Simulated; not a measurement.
Cost and result for the atomization energy of C2H7ClSi, SMILES `CC([SiH3])Cl` (11 atoms, 10 bonds).

Z-matrix (Å, degrees):
```
C
C 1 1.514
H 1 1.092 2 111.1
H 1 1.092 2 111.2 3 120.6
H 1 1.094 2 109.7 3 -119.7
Si 2 1.890 1 114.3 3 -178.0
Cl 2 1.802 1 110.2 3 -57.9
H 2 1.092 1 110.4 3 57.7
H 6 1.490 2 108.9 1 -59.7
H 6 1.484 2 108.8 1 59.4
H 6 1.483 2 110.0 1 -179.6
```

The species carries charge 0 and has multiplicity 1. Geometry: relaxed with PBE0-D4/def2-TZVP. Program: an electronic-structure code. All runs use 4 threads of an Arm Neoverse V1 on a shared host. Times are those of one run each, without the atoms' runs, and a repeat can differ threefold. Electronic energies, without spin–orbit coupling; frozen cores. CCSD(T)/CBS adds CCSD(T) − MP2 in def2-TZVPP to the MP2 limit, and its time is that of the two runs behind it. T1 = 0.010. HSE06 is the plane-wave form, built on full-range PBE exchange.

CCSD(T)/CBS is a level of theory with its own doubt, some kJ/mol a heavy atom from the limit and from the frozen cores, so smaller differences don't rank the functionals.

| level | functions | wall time | atomization (kJ/mol) | difference from CCSD(T)/CBS | per bond |
| --- | --- | --- | --- | --- | --- |
| LDA (SPW92)/def2-TZVPP | 244 | 1.3 s | 4229.9 | 464.5 | 46.4 |
| CCSD(T)/def2-SVP | 99 | 2.9 s | 3570.8 | -194.6 | -19.5 |
| BHLYP-D4/def2-TZVPP | 244 | 3 s | 3691.0 | -74.4 | -7.4 |
| HSE06-D4/def2-TZVPP | 244 | 3.2 s | 3764.7 | -0.7 | -0.1 |
| CAM-B3LYP-D4/def2-TZVPP | 244 | 3.2 s | 3769.1 | 3.7 | 0.4 |
| B2PLYP/def2-TZVPP | 244 | 4.9 s | 3714.3 | -51.1 | -5.1 |
| r2SCAN-D4/def2-TZVPP (with forces) | 244 | 5.5 s | 3766.6 | 1.2 | 0.1 |
| r2SCANh-D4/def2-TZVPP | 244 | 5.5 s | 3754.1 | -11.3 | -1.1 |
| B97M-V/def2-TZVPP | 244 | 9 s | 3772.8 | 7.4 | 0.7 |
| ωB97M-V/def2-TZVPP (with forces) | 244 | 11 s | 3773.4 | 8.0 | 0.8 |
| MP2/def2-QZVPP | 464 | 20 s | 3749.5 | -15.9 | -1.6 |
| CCSD(T)/def2-TZVPP | 244 | 97 s | 3676.6 | -88.8 | -8.9 |
| CCSD(T)/CBS(def2) | – | 120 s | 3765.4 | 0.0 | 0.0 |

Leaving LDA and LC-ωPBE aside and taking each functional with its dispersion term where it has one, the values, not all of them listed here, spread over 101.4 kJ/mol, from BHLYP-D4 to PBE-D4. LDA lies +460.8 kJ/mol from PBE without D4, its usual overbinding. From PBE to PBE0 (25 % exact exchange), in def2-TZVPP and without D4, the atomization energy moves by −26.0 kJ/mol: exact exchange takes away binding that semilocal exchange gives to molecules. The D4 term adds +37.7 kJ/mol with B3LYP and +19.6 kJ/mol with PBE0; it sums over pairs of atoms, weighted by their polarisabilities, and B3LYP, whose exchange is more repulsive, gets the larger term.

B3LYP here is the variant with VWN-RPA as its local correlation; programs differ in this.
